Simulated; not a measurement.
Reaction (hydrogenolysis of a B–C bond): `CB(Cl)CF` + H₂ → `CBCl` + fluoromethane

Program: an electronic-structure code. Geometries: PBE0-D4/def2-TZVP. ΔE: electronic, gas phase. CCSD(T)/CBS is the MP2 limit (def2-TZVPP, def2-QZVPP) plus CCSD(T) − MP2 in def2-TZVPP, frozen cores. This one scheme is used for every species. DFT in def2-TZVPP. One conformer a species, not always the lowest.

```json
{"level": "LC-ωPBE", "ΔE (kJ/mol)": "-17.2"}
{"level": "MP2/CBS(def2)", "ΔE (kJ/mol)": "-12.0"}
```

(1) What does CCSD(T)/CBS give? (Best estimate.)

(2) What do rigid-rotor, harmonic-oscillator terms from PBE0-D4/def2-TZVP frequencies (298.15 K, 1 bar) make of the CCSD(T)/CBS value? (An estimate is asked.)

Largest T1 diagnostic among the species: 0.011.

Results:

(1) The calculation gave: -15.2 kJ/mol. The listed levels differ from it by -2.0, 3.2 kJ/mol.

(2) Computed: ΔZPE = +20.1 kJ/mol, ΔH = +0.5 kJ/mol, ΔS = 30 J/(mol·K), ΔG = -8.4 kJ/mol. Modes under 50 cm⁻¹ make the entropy rough.

At CCSD(T), def2-SVP lies −3.9 kJ/mol from the extrapolated value and def2-TZVPP −1.7 kJ/mol. In def2-TZVPP, CCSD(T) changes the Hartree–Fock value by +23.4 kJ/mol (the triples alone add +4.3 kJ/mol) and MP2 changes it by +26.7 kJ/mol.

CCSD(T)/CBS has its own doubt, a few kJ/mol and more with outer-core shells, so smaller differences from it don't rank the levels.

Wall-clock times of runs on species here (2 to 10 atoms): CCSD(T)/def2-SVP single point (4 runs), 0.1 to 5.5 s each; PBE0-D4/def2-TZVP vibrational analysis (4 runs), 0.15 s to 1.8 min each. They ran on 2 to 4 threads of Intel Xeon Platinum 8488C (where recorded). Some hosts were shared, and the program was a development build.
